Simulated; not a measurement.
Values are calculated unless marked as measured or tabulated.
U30+, 62 electrons, occupied as [Kr] 4d10 4f14 5s2.

Code: a radial shooting solver on a logarithmic mesh with Libxc functionals. Model: scalar-relativistic Kohn-Sham, PBE, spin-polarised, spherical densities, finite nucleus; Fermi nuclear charge, rms radius 5.8571 fm.

Energy parts (Ry):
part                        energy
total                  -55126.6804
kinetic                 64861.9882
electron-nucleus      -135553.6023
Hartree                 16442.7105
exchange-correlation     -877.7768

Orbitals (lengths in bohr, moments of r in powers of bohr; <r^-3> diverges for s and p1/2; r(max) is where P^2 peaks; r(90%) holds 90 % of the orbital's charge):
orbital,occ.,eigenvalue (Ry),r(max),r(90%),<r>,<r^-3>
1s,2,-8584.206,0.008131,0.0253,0.01366,-
2s,2,-1656.501,0.04831,0.0895,0.05731,-
2p,6,-1388.055,0.04126,0.0873,0.05337,47540
3s,2,-463.8352,0.1366,0.217,0.1477,-
3p,6,-389.1877,0.1393,0.227,0.1518,11570
3d,10,-324.3982,0.1138,0.213,0.1380,1288
4s,2,-162.0419,0.3032,0.454,0.3178,-
4p,6,-137.3745,0.3234,0.491,0.3408,3110
4d,10,-112.5798,0.3253,0.517,0.3508,319.6
4f,14,-86.45606,0.2803,0.522,0.3407,73.27
5s,2,-76.77338,0.6039,0.853,0.6127,-

The highest occupied level is 5s at -1044.6 eV. The density falls to 0.001 e/bohr^3 at r = 1.31 bohr. The electron density at the nucleus is 6.769e+06 e/bohr^3 (large components only).

Timing: the calculation behind this took 0.23 s of wall time on one thread (processor not recorded).
